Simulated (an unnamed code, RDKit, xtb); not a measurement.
Molecule: methylidenesilane, CH₄Si (charge 0, singlet). SMILES: [SiH2]=C

Atoms: C1, Si2, H3, H4, H5, H6. Bonds: C1-Si2, C1-H3, C1-H4, Si2-H5, Si2-H6.

Optimised bond lengths (Å) and angles (degrees) at several levels: MMFF94 with RDKit; UFF with RDKit; GFN1-xTB with xtb; B3LYP-D3(BJ)/def2-TZVP with the unnamed code; MP2/def2-TZVP with the unnamed code.

```tsv
coordinate	MMFF94	UFF	GFN1-xTB	B3LYP-D3(BJ)/def2-TZVP	MP2/def2-TZVP
C1-Si2	1.807	1.671	1.720	[?]	1.707
C1-H3	1.081	1.084	1.089	[?]	1.084
Si2-H5	1.482	1.470	1.442	[?]	1.470
Si2-C1-H3	119.6	120.0	124.8	[?]	121.9
H3-C1-H4	120.7	120.0	110.5	[?]	116.1
```

Task: Some entries are withheld; supply them.

Result: 
- C1-Si2, B3LYP-D3(BJ)/def2-TZVP: 1.701
- C1-H3, B3LYP-D3(BJ)/def2-TZVP: 1.082
- Si2-H5, B3LYP-D3(BJ)/def2-TZVP: 1.473
- Si2-C1-H3, B3LYP-D3(BJ)/def2-TZVP: 122.2
- H3-C1-H4, B3LYP-D3(BJ)/def2-TZVP: 115.5
